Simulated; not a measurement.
Results of a calculation; reference values are marked as such.
Lr50+, 53 electrons, occupied as [Kr] 4d10 4f7.

Code: a radial shooting solver on a logarithmic mesh with Libxc functionals. Model: non-relativistic Kohn-Sham, TPSS, spin-polarised, spherical densities, point nucleus; open shells are filled with parallel spins first (spin-orbit coupling, left out, can overturn this in heavy ions); meta-GGA in the generalised Kohn-Sham scheme; relativity is left out, which matters for an element this heavy.

Energy parts (eV):
| part | energy |
|---|---|
| total | -869529.75 |
| kinetic | 869439.34 |
| electron-nucleus | -1935225.59 |
| Hartree | 207978.89 |
| exchange-correlation | -11722.39 |

Orbitals (lengths in bohr, moments of r in powers of bohr; r(90%) holds 90 % of the orbital's charge):
orbital  occ.  eigenvalue (eV)      <r^2>  r(90%)
1s down     1        -129321.1  0.0002873  0.0261
1s up       1        -129321.1  0.0002873  0.0261
2s up       1        -24783.25   0.004372  0.0935
2s down     1        -24782.58   0.004371  0.0935
2p up       3        -24131.34   0.003201  0.0829
2p down     3        -24130.93   0.003201  0.0829
3s up       1        -8083.795    0.02556   0.218
3s down     1        -8066.866    0.02551   0.217
3p up       3        -7762.794    0.02317   0.210
3p down     3        -7747.539    0.02312   0.210
3d up       5        -7167.897    0.01733   0.187
3d down     5        -7156.938    0.01728   0.187
4s up       1        -3565.716     0.1014   0.424
4s down     1        -3551.372     0.1018   0.425
4p up       3        -3412.136    0.09942   0.423
4p down     3        -3397.185    0.09983   0.424
4d up       5        -3130.747    0.09305   0.415
4d down     5        -3113.977    0.09358   0.417
4f up       7        -2757.291    0.07631   0.386
4f down     0        -2735.853    0.07692   0.388

The highest occupied level is 4f up at -2757.3 eV. The electron density at the nucleus is 7.911e+05 e/bohr^3. Summed over all electrons, <r^2> = 2.660 bohr^2, which gives a Langevin (diamagnetic) susceptibility term of -2.11 x 10^-6 cm^3/mol. Virial ratio -V/T = 2.00010. The density falls to 0.001 e/bohr^3 at r = 0.85 bohr. Spin moment in Bohr magnetons: 7.

Time and hardware: the run behind this needed 0.15 s of wall time on one thread (processor not recorded).
